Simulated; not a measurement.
The actinium ion Ac3+, configuration [Xe] 4f14 5d9 6s2 6p6 6d1 (not the ground configuration). Calculated with a radial shooting solver on a logarithmic mesh with Libxc functionals: scalar-relativistic Kohn-Sham, SCAN, spin-polarised, spherical densities, finite nucleus; open shells are filled with parallel spins first (spin-orbit coupling, left out, can overturn this in heavy ions); meta-GGA in the generalised Kohn-Sham scheme; Fermi nuclear charge, rms radius 5.6697 fm.

Normalised radial functions P(r) = r R(r), r in bohr:

r         5d down
0.001905   0.0001
0.002581   0.0003
0.003526   0.0006
0.004779   0.0013
0.006477   0.0029
0.008778   0.0064
0.0119     0.0139
0.01612    0.0292
0.02185    0.0591
0.02961    0.1132
0.04014    0.2004
0.05439    0.3177
0.07431    0.4305
0.1007     0.4395
0.1365     0.2351
0.185     -0.1924
0.2507    -0.5949
0.3398    -0.5627
0.4605     0.0552
0.6241     0.8448
0.8458     1.1945
1.146      0.9389
1.553      0.4585
2.122      0.1343
2.876      0.0228
3.898      0.0017
5.283      0.0000
7.16       0.0000

5d down: eigenvalue -110.70 eV, 2 radial nodes at r = 0.163, 0.451 bohr, <r> = 0.950 bohr, 90 % of the charge inside 1.39 bohr.

Empty levels of this run are not shown, since the potential may be unsettled where no density lies.

The run behind this took 0.37 s of wall time on one thread (processor not recorded).
